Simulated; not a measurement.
Porphine complexes: PBE0-D4/def2-SVP single points on relaxed structures, gas phase. Core potentials for Rh, no spin–orbit coupling. HOMO and LUMO are taken over both spins. Binding counts from free atoms in the multiplicity of their measured ground term, without zero-point energy. Singlets are spin-restricted. Names give formal oxidation states. The structures are stationary points that may keep the symmetry of their start. Remarks come from the PBE and PBE0 runs and from stability tests at other levels; not every state was tested.

```tsv
species	atoms	state	geometry	HOMO (eV)	LUMO (eV)	gap (eV)	binding per atom (eV)	point group (within 0.1 Å)	remarks
Be porphine (C20H12BeN4)	37	singlet	PBE-D4/def2-SVP	-5.61	-2.33	3.28	5.62	D4h	–
CrCl porphine (C20H12ClCrN4)	38	quartet	PBE-D4/def2-SVP	-5.85	-2.70	3.15	5.55	C4v	–
ScCl porphine (C20H12ClN4Sc)	38	singlet	PBE-D4/def2-SVP	-5.93	-2.72	3.21	5.65	C4v	restricted SCF unstable in HF
RhCl porphine (C20H12ClN4Rh)	38	singlet	r2SCAN-D4/def2-SVP	-5.88	-2.75	3.13	5.54	C4v	restricted SCF unstable in HF
```

The gap (eV) runs from 3.13 (RhCl porphine) to 3.28 (Be porphine).

Time and hardware: 11 of the runs behind this (inputs of 37 to 38 atoms) took 3.4 to 48 s of wall time each (median 9.6 s), on one NVIDIA H100 GPU, with 2 threads of AMD EPYC 7R13. The hosts and some GPUs were shared, and the program was a development build.
